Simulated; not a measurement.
Results of a calculation; reference values are marked as such.
Ra IV, 85 electrons, occupied as [Xe] 4f14 5d9.5 6s2 6p5 7p0.5 (fractional occupations, a model configuration). Code: a radial shooting solver on a logarithmic mesh with Libxc functionals. Model: Dirac Kohn-Sham, BLYP, spin-unpolarised, spherical densities, finite nucleus; open shells fill j = l - 1/2 first; Fermi nuclear charge, rms radius 5.7211 fm.

Normalised radial functions P(r) = r R(r) (large component), r in bohr:

r            5p3/2    5d3/2    6s1/2
0.0005715   0.0009   0.0000   0.0377
0.0007871   0.0016   0.0000   0.0472
0.001084    0.0028   0.0001   0.0584
0.001493    0.0051   0.0001   0.0715
0.002056    0.0091   0.0003   0.0857
0.002831    0.0161   0.0005   0.1002
0.003898    0.0282   0.0011   0.1125
0.005369    0.0483   0.0023   0.1188
0.007334    0.0797   0.0049   0.1137
0.0101      0.1285   0.0106   0.0897
0.01391     0.1965   0.0225   0.0400
0.01915     0.2785   0.0465  -0.0358
0.02638     0.3511   0.0919  -0.1219
0.03633     0.3628   0.1695  -0.1779
0.05003     0.2420   0.2820  -0.1445
0.06889    -0.0474   0.4007   0.0090
0.09487    -0.3956   0.4390   0.2031
0.1307     -0.4956   0.2693   0.2318
0.1799     -0.0811  -0.1471  -0.0344
0.2478      0.5759  -0.5702  -0.3373
0.3412      0.6606  -0.5474  -0.1956
0.4699     -0.1737   0.0914   0.3324
0.6471     -1.1201   0.8848   0.4929
0.8912     -1.2362   1.1744  -0.1012
1.218      -0.6983   0.8654  -0.7970
1.677      -0.2085   0.3852  -0.9100
2.309      -0.0303   0.0991  -0.5166
3.18       -0.0018   0.0129  -0.1538
4.379      0.0000   0.0007  -0.0214
6.03       0.0000   0.0000  -0.0011
8.304      0.0000   0.0000  0.0000
11.44      0.0000   0.0000  0.0000

5p3/2: eigenvalue -178.70 eV, 3 radial nodes at r = 0.0660, 0.187, 0.446 bohr, <r> = 0.847 bohr, 90 % of the charge inside 1.21 bohr. 5d3/2: eigenvalue -101.31 eV, 2 radial nodes at r = 0.163, 0.454 bohr, <r> = 0.971 bohr, 90 % of the charge inside 1.42 bohr. 6s1/2: eigenvalue -61.190 eV, 5 radial nodes at r = 0.0167, 0.0679, 0.175, 0.387, 0.856 bohr, <r> = 1.63 bohr, 90 % of the charge inside 2.31 bohr.

Timing: the run behind this took 0.24 s on one thread (processor not recorded).
